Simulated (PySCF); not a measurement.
A PySCF script (with the pyscf-properties extension) for the NMR shieldings of SMILES C1CC/C(=N/[H])[C@@H]([GeH2][F])C1, C6H12FGeN, on a GFN2-xTB geometry:

```python
import basis_set_exchange as bse
import numpy as np
from pyscf import gto, dft
from pyscf.prop import nmr

atoms = """
N    -0.105894   -2.628533    0.038761
C    -0.142509   -1.373759   -0.055011
C    -1.275783   -0.739066   -0.802040
C    -1.911197    0.385582    0.013762
C    -0.855697    1.409142    0.414667
C     0.230606    0.744563    1.248588
C     0.875205   -0.419669    0.494878
Ge    2.076439    0.198692   -0.989810
F     3.214275    1.279560   -0.198364
H     0.693373   -3.003761    0.548222
H    -0.875027   -0.326031   -1.735451
H    -2.006340   -1.507931   -1.052563
H    -2.369443   -0.035929    0.911598
H    -2.698818    0.862828   -0.572450
H    -1.315597    2.216200    0.988062
H    -0.406348    1.846581   -0.483809
H    -0.208167    0.364214    2.176089
H     1.000237    1.474068    1.517481
H     1.543407   -0.962426    1.178062
H     1.541626    1.095074   -2.082015
H     2.986731   -0.862458   -1.559126
"""
names = dict.fromkeys(["N", "C", "Ge", "F", "H"], "pcSseg-1")
basis = {el: gto.basis.parse(bse.get_basis(n, elements=[el], fmt="nwchem")) for el, n in names.items()}
mol = gto.M(atom=atoms, basis=basis, charge=0, verbose=0)
mf = dft.RKS(mol, xc="PBE0")
mf.grids.level = 2
mf.grids.alignment = dft.numint.BLKSIZE   # the property module wants whole blocks of grid points
mf.conv_tol = 1e-9
mf.kernel()

calc = nmr.RKS(mf)   # GIAO
C = mf.mo_coeff
Co = C[:, mf.mo_occ > 0]
resp = mf.gen_response(singlet=True, hermi=2)
def vind(x):   # induced exchange potential for any number of trial vectors
    d = np.einsum("pi,xij,qj->xpq", C, 2 * x.reshape(-1, C.shape[1], Co.shape[1]), Co, optimize=True)
    return np.einsum("xpq,pi,qj->xij", resp(d - d.transpose(0, 2, 1)), C, Co, optimize=True).ravel()
mo1, _ = nmr.rhf.solve_mo1(calc, with_cphf=vind)
sigma = calc.kernel(mo1)
for i, s in enumerate(sigma):   # ppm
    w = np.linalg.eigvalsh((s + s.T) / 2)
    print("%2d %-2s iso %8.1f  s11 %8.1f  s22 %8.1f  s33 %8.1f" % (i, mol.atom_pure_symbol(i), w.mean(), *w))
```

**Question.** Give the expected output.

**Answer.** 
```
 0 N  iso    -76.8  s11   -365.5  s22    -52.6  s33    187.6
 1 C  iso      7.5  s11   -103.1  s22    -11.2  s33    136.6
 2 C  iso    144.7  s11    136.2  s22    139.4  s33    158.4
 3 C  iso    155.4  s11    148.8  s22    153.1  s33    164.3
 4 C  iso    159.7  s11    153.3  s22    160.8  s33    164.9
 5 C  iso    156.2  s11    146.6  s22    155.4  s33    166.6
 6 C  iso    133.9  s11    115.3  s22    130.0  s33    156.4
 7 Ge iso   1312.6  s11   1215.1  s22   1258.9  s33   1463.8
 8 F  iso    426.2  s11    380.1  s22    426.5  s33    472.0
 9 H  iso     21.5  s11     13.0  s22     24.7  s33     26.9
10 H  iso     29.7  s11     26.5  s22     29.5  s33     33.0
11 H  iso     29.1  s11     24.7  s22     27.5  s33     35.0
12 H  iso     30.2  s11     26.1  s22     28.3  s33     36.2
13 H  iso     29.6  s11     24.6  s22     27.5  s33     36.7
14 H  iso     29.9  s11     25.0  s22     27.6  s33     37.0
15 H  iso     29.9  s11     25.8  s22     29.6  s33     34.2
16 H  iso     29.8  s11     25.1  s22     28.0  s33     36.2
17 H  iso     29.2  s11     24.2  s22     28.5  s33     34.8
18 H  iso     28.9  s11     25.9  s22     27.8  s33     33.1
19 H  iso     25.8  s11     19.5  s22     22.2  s33     35.6
20 H  iso     26.3  s11     19.7  s22     21.9  s33     37.4
```

These numbers come from an equivalent density-fitted implementation of the same equations, which agrees with the script to about 0.01 ppm for H and up to a few tenths of a ppm for heavy atoms, so last digits may differ.

Relativistic effects, spin–orbit coupling among them, are left out; they matter for Ge and for the light atoms bonded to it.

Size and cost of the density-fitted run: 237 basis functions, 120 s wall time on 1 thread of an Arm Neoverse N1, shared host; peak memory 1 GiB.
